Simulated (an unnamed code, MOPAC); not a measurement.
B13N13H30 nanodot, neutral singlet in the gas phase. The geometry has C3v symmetry (within 0.05 Å) and had no frequency check at the DFT level, so a distortion to lower symmetry isn't ruled out.

Cartesian coordinates (Å):
```xyz
56

B     -0.4371    -0.4371    -0.4371
N      0.4529     0.4529     0.4528
N     -1.3504    -1.3504     0.4831
N     -1.3504     0.4830    -1.3504
B     -0.4549     1.3724     1.3722
N      0.4829    -1.3505    -1.3504
B      1.3724    -0.4549     1.3722
B      1.3723     1.3723    -0.4550
B     -2.3000    -0.4834     1.4118
B     -2.3002     1.4115    -0.4836
N     -1.3689     0.4144     2.2520
N     -1.3692     2.2520     0.4141
B     -0.4835    -2.3000     1.4118
B     -0.4835     1.4117    -2.3002
N      0.4144    -1.3690     2.2520
N      0.4142     2.2520    -1.3692
B      1.4115    -2.3002    -0.4836
B      1.4117    -0.4835    -2.3002
N      2.2520    -1.3692     0.4141
N      2.2520     0.4142    -1.3692
N     -3.1670     0.4479     0.4481
B     -0.4801    -0.4801     3.2327
B     -0.4800     3.2326    -0.4801
N      0.4479    -3.1670     0.4481
N      0.4481     0.4481    -3.1670
B      3.2326    -0.4801    -0.4801
H     -1.9592    -1.9592    -0.0830
H     -1.9590    -0.0834    -1.9593
H      0.2060     2.0977     2.0976
H     -0.0835    -1.9590    -1.9593
H      2.0977     0.2060     2.0976
H      2.0977     2.0977     0.2059
H     -3.0587    -1.1930     2.0658
H     -3.0592     2.0651    -1.1932
H     -1.9205     0.9965     2.8957
H     -1.9207     2.8957     0.9961
H     -1.1930    -3.0587     2.0657
H     -1.1931     2.0656    -3.0588
H      0.9965    -1.9205     2.8957
H      0.9963     2.8957    -1.9207
H      2.0650    -3.0592    -1.1932
H      2.0655    -1.1931    -3.0588
H      2.8957    -1.9208     0.9961
H      2.8957     0.9963    -1.9207
H     -3.8222    -0.1144    -0.1139
H     -3.7916     1.0274     1.0275
H      0.2384     0.2383     3.9211
H     -1.2119    -1.2119     3.9038
H      0.2388     3.9202     0.2388
H     -1.2114     3.9046    -1.2117
H     -0.1145    -3.8222    -0.1140
H      1.0273    -3.7916     1.0275
H     -0.1139    -0.1139    -3.8225
H      1.0277     1.0277    -3.7912
H      3.9202     0.2388     0.2388
H      3.9046    -1.2114    -1.2117
```
Charge 0, spin multiplicity 1.

All levels are single points at this geometry (PBE-D3(BJ)/def2-SVP); Pople sets use spherical d functions. Orbital energies aren't observables, and empty levels follow the basis.

PBE0-D3(BJ)/def2-SVP in the unnamed code gives dipole (D) = 11.78.

Q: Estimate the dipole (D) from each of these levels: PBE-D3(BJ)/def2-SVP in the unnamed code; AM1 in MOPAC; PM3 in MOPAC; PM6 in MOPAC; PM7 in MOPAC.

A: 
```
level                          dipole (D)
-----------------------------  ----------
PBE-D3(BJ)/def2-SVP in unnamed      11.54
AM1 in MOPAC                        11.57
PM3 in MOPAC                        12.06
PM6 in MOPAC                        12.24
PM7 in MOPAC                        12.07
```
